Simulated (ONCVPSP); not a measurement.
# Pseudopotential generation for Np: ONCV, PBE, scalar-relativistic.

Input for ONCVPSP 4.0.1:

```
# ATOM AND REFERENCE CONFIGURATION
# atsym  z   nc   nv     iexc    psfile
  Np 93.00   15    4        4      upf
#
#   n    l    f
    1    0    2.00
    2    0    2.00
    2    1    6.00
    3    0    2.00
    3    1    6.00
    3    2   10.00
    4    0    2.00
    4    1    6.00
    4    2   10.00
    4    3   14.00
    5    0    2.00
    5    1    6.00
    5    2   10.00
    6    0    2.00
    6    1    6.00
    5    3    4.00
    6    2    1.00
    7    0    1.00
    7    1    1.00
#
# PSEUDOPOTENTIAL AND OPTIMIZATION
# lmax
    3
#
#   l,   rc,      ep,       ncon, nbas, qcut
    0    2.90    0.00    4    7    2.30
    1    3.20    0.00    4    9    3.00
    2    3.45    0.00    5   10    3.70
    3    1.15    0.00    4    9    9.30
#
# LOCAL POTENTIAL
# lloc, lpopt,  rc(5),   dvloc0
    4    5    0.80    4.00
#
# VANDERBILT-KLEINMAN-BYLANDER PROJECTORs
# l, nproj, debl
    0    3    2.60
    1    1    1.40
    2    1    0.80
    3    2    0.60
#
# MODEL CORE CHARGE
# icmod, fcfact, rcfact
    3    2.50    1.75
#
# LOG DERIVATIVE ANALYSIS
# epsh1, epsh2, depsh
   -2.00    5.00    0.02
#
# OUTPUT GRID
# rlmax, drl
    6.00    0.01
#
# TEST CONFIGURATIONS
# ncnf
    4
# nvcnf
#   n    l    f
    4
    5    3    4.00
    6    2    1.00
    7    0    2.00
    7    1    0.00
#
    4
    5    3    4.00
    6    2    1.00
    7    0    1.00
    7    1    0.00
#
    4
    5    3    4.00
    6    2    1.00
    7    0    0.00
    7    1    0.00
#
    4
    5    3    4.00
    6    2    1.00
    7    0    1.50
    7    1    0.00
#
```

Command:

```bash
oncvpsp.x < Np.dat > Np.out
```

The program printed (shortened: citation, most of the input echo, consistency checks and plot data are left out):

```
[... start of the log left out ...]
 for l=   0

    Fraction of norm inside rc  0.118481
    Optimizing pswf for qcut=   2.30 a_B^-1,  ecut=   2.65 Ha
    Residual kinetic energy error=  2.32D-01 Ha

    Energy error per electron        Cutoff
         Ha          eV             Ha
         0.01000     0.27211        7.81
         0.00100     0.02721       18.72
         0.00010     0.00272       22.96
         0.00001     0.00027       31.89

Calculating optimized projector #   3

 for l=   0

    Fraction of norm inside rc  0.135333
    Optimizing pswf for qcut=   2.30 a_B^-1,  ecut=   2.65 Ha
    Residual kinetic energy error=  8.27D-01 Ha

    Energy error per electron        Cutoff
         Ha          eV             Ha
         0.01000     0.27211       24.99
         0.00100     0.02721       29.30
         0.00010     0.00272       37.34
         0.00001     0.00027       51.12

Calculating optimized projector #   1

 for l=   1

    Fraction of norm inside rc  0.071612
    Optimizing pswf for qcut=   3.01 a_B^-1,  ecut=   4.52 Ha

optimize: ERROR ps0norm > uunorm, code will stop
```

The run stopped because the continuity conditions at rc already need more norm inside rc than the all-electron wave has, so norm conservation cannot be met.

The run took about 1.5 s on one core of a shared server CPU.
